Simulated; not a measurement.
Reactions of `[NH2][Mo](=[O])(=[O])[F]`.

Gas-phase electronic energies from the program, PBE0-D4/def2-TZVP geometries. CCSD(T)/CBS is the MP2 limit (def2-TZVPP, def2-QZVPP) plus CCSD(T) − MP2 in def2-TZVPP, frozen cores. This one scheme is used for every species. Functionals use def2-TZVPP. Elements past krypton have def2 core potentials. For Ga, Ge, Mo, Se, Zr outer-core shells are correlated without core-valence functions, which leaves a few kJ/mol of doubt a bond. Scalar relativity is left out up to krypton. One conformer a species, not always the lowest.

```tsv
reaction	B2PLYP (kJ/mol)
`[NH2][Mo](=[O])(=[O])[F]` + `[F][Ga]([Cl])[GeH3]` → `[O]=[Mo](=[O])([F])[Cl]` + `[NH2][Ga]([F])[GeH3]`	24
`[NH2][Mo](=[O])(=[O])[F]` + `[CH3][Zr]([Cl])([Cl])[Cl]` → `[CH3][Mo](=[O])(=[O])[F]` + `[NH2][Zr]([Cl])([Cl])[Cl]`	-30
`[NH2][Mo](=[O])(=[O])[F]` + `COB(F)OC` → `C[O][Mo](=[O])(=[O])[F]` + `COB(N)F`	-12
`[NH2][Mo](=[O])(=[O])[F]` + `C[SiH](Cl)[GeH3]` → `[CH3][Mo]([NH2])(=[O])=[O]` + `F[SiH](Cl)[GeH3]`	1
`[NH2][Mo](=[O])(=[O])[F]` + HCl → `[NH2][Mo](=[O])(=[O])[Cl]` + H–F	-8
`[NH2][Mo](=[O])(=[O])[F]` + `N[SiH2]P` → `[NH2][Mo]([NH2])(=[O])=[O]` + `F[SiH2]P`	-22
`[NH2][Mo](=[O])(=[O])[F]` + `FC=[Se]` → `[O]=[Mo](=[O])([F])[F]` + `NC=[Se]`	-126
```

Q: Give the CCSD(T)/CBS values in the same order. (An estimate is asked.)

A: The calculation gave: 22, -32, -7, -8, -17, -28, -116 kJ/mol.

Largest T1 diagnostic: 0.025, for `[CH3][Mo](=[O])(=[O])[F]`.

Wall-clock times of runs on species here (2 to 12 atoms): PBE0-D4/def2-TZVPP single point (22 runs), 0.15 to 17 s each on 2 to 4 threads; CCSD(T)/def2-TZVPP single point (22 runs), 0.25 s to 8.4 min each on 2 to 4 threads, plus one NVIDIA H100 GPU for one of the runs. They ran on various AMD EPYC, Arm Neoverse and Intel Xeon processors (where recorded). Some hosts and some GPUs were shared with other jobs. The program was a development build.
